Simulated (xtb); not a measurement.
Intended: F₃Y, charge -1, doublet, geometry from GFN2-xTB (such geometries of metal compounds can be far from the true shape) (the multiplicity is a formal guess), atoms displaced at random by about 0.06 Å a coordinate, GFN2-xTB (xtb).

xtb was given this input:
```
$ xtb mol.xyz --gfn 2 --chrg -1 --uhf 1 --ohess --iterations 3 --json

# file mol.xyz
4

Y     -0.08099138     0.06637730     0.00508834
F     -1.56841562    -1.01786181     0.13182722
F      0.05295419     1.83309081    -0.76485849
F      1.71236559    -0.72679619     0.62796284
```

It wrote (shortened):

```
          :  Broyden damping             0.4000000          :
          :  net charge                         -1          :
          :  unpaired electrons                  1          :
          ...................................................

 iter      E             dE          RMSdq      gap      omega  full diag
   1      2.6165070  0.261651E+01  0.549E+01    0.05       0.0  T
   2    -14.7976789 -0.174142E+02  0.246E+01    0.11       1.0  T
   3    -15.1722185 -0.374540E+00  0.166E+01    0.06       1.0  T

   *** convergence criteria cannot be satisfied within 3 iterations ***

         #    Occupation            Energy/Eh            Energy/eV
      -------------------------------------------------------------
         1        2.0000           -0.8174937             -22.2451
       ...           ...                  ...                  ...
         7        2.0000           -0.3396245              -9.2417
         8        2.0000           -0.3385505              -9.2124
         9        2.0000           -0.3359064              -9.1405
        10        2.0000           -0.2763934              -7.5210
        11        2.0000           -0.2754645              -7.4958
        12        2.0000           -0.2729395              -7.4271
ERROR STOP

Error termination. Backtrace:
        13        0.7260            0.3266475               8.8885 (HOMO)
        14        0.1847            0.3289839               8.9521 (LUMO)
        15        0.0893            0.3297788               8.9737
        16        0.0000            0.3394104               9.2358
        17        0.0000            0.3419044               9.3037
        18                          0.5777706              15.7219
       ...                                ...                  ...
        21                          1.0212782              27.7904
      -------------------------------------------------------------
                  HL-Gap            0.0023364 Eh            0.0636 eV
             Fermi-level            0.1772136 Eh            4.8222 eV

########################################################################
[ERROR] Program stopped due to fatal error
-3- Single point calculation terminated
-2- xtb_calculator_singlepoint: Electronic structure method terminated
-1- scf: Self consistent charge iterator did not converge
########################################################################

abnormal termination of xtb
```

### Question
Diagnose this run.

### Answer
--iterations 3 is too few SCF cycles. The run doesn't converge: `-1- scf: Self consistent charge iterator did not converge`. Mend: leave the default.
```diff
-$ xtb mol.xyz --gfn 2 --chrg -1 --uhf 1 --ohess --iterations 3 --json
+$ xtb mol.xyz --gfn 2 --chrg -1 --uhf 1 --ohess --json
```
The mended run converges to -15.89332 Eh.
